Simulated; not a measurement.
Reactions of CH₈Si₂Te (`[SiH3][SiH2]C[TeH]`).

Gas-phase electronic energies from the program, PBE0-D4/def2-TZVP geometries. CBS: MP2 limit from def2 TZ/QZ plus the TZ coupled-cluster correction, frozen cores. This one scheme is used for every species. def2 core potentials past Kr. For Ge, Te outer-core shells are correlated without core-valence functions, which leaves a few kJ/mol of doubt a bond. Scalar relativity is left out up to krypton. Each species was taken in one conformer, which may not be the lowest.

Q: Order these by ΔE at CCSD(T)/CBS, lowest first. (An estimate is asked.)
A. `[SiH3][SiH2]C[TeH]` + `[OH][GeH3]` → `[GeH3][O]C[TeH]` + `[SiH3][SiH3]`
B. `[SiH3][SiH2]C[TeH]` + `C=COCC` → `C=CO[SiH2][SiH3]` + `CCC[TeH]`
C. `[SiH3][SiH2]C[TeH]` + HCl → `[SiH3][SiH2]CCl` + H₂Te
D. `[SiH3][SiH2]C[TeH]` + H–F → `FC[TeH]` + `[SiH3][SiH3]`
E. `[SiH3][SiH2]C[TeH]` → `C[Te][SiH2][SiH3]`
F. `[SiH3][SiH2]C[TeH]` + `CB(O)F` → `O[SiH2]C[TeH]` + `CB(F)[SiH3]`
G. `[SiH3][SiH2]C[TeH]` + H–F → `F[SiH2]C[TeH]` + SiH₄
H. `[SiH3][SiH2]C[TeH]` → `[SiH3]C([SiH3])[TeH]`

A: G (-130.7 kJ/mol), B (-92.9 kJ/mol), E (-62.0 kJ/mol), H (-7.1 kJ/mol), C (+51.1 kJ/mol), F (+80.0 kJ/mol), A (+99.6 kJ/mol), D (+108.9 kJ/mol).

Largest T1 diagnostic: 0.013, for `CB(F)[SiH3]`.

Wall-clock times of runs on species here (2 to 13 atoms): PBE0-D4/def2-TZVP vibrational analysis (11 runs), 1.2 s to 3.8 min each; PBE0-D4/def2-TZVP relaxation (19 runs), 0.65 to 77 s each. They ran on 2 to 4 threads of various AMD EPYC, Arm Neoverse and Intel Xeon processors (where recorded). Some hosts were shared with other jobs. The program was a development build.
